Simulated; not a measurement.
HN (SMILES [NH]), triplet, at a GFN2-xTB geometry.

Here is a job for the program.
Input:
```yaml
crystal:
  periodic: [false, false, false]
  atoms:
    - {symbol: N, position_ang: [-0.00000000, -0.00000000, -0.12795737]}
    - {symbol: H, position_ang: [0.00000000, 0.00000000, 0.89570158]}
basis:
  gaussian:
    orbitals: 6-31G__.json
hamiltonian:
  xc: {name: SVWN5}
magnetization: {spin_polarized: true, initial_magnetization: 2}
```
The basis file holds 6-31G** in the JSON format of the Basis Set Exchange.

### Question
Predict the <S^2> from the program with SVWN5/6-31G**.

### Answer
2.004

### Question
Predict the number of basis functions from SVWN5/6-31G**.

### Answer
20

### Question
What total energy does SVWN5/6-31G** give?

### Answer
-54.7371 Eh
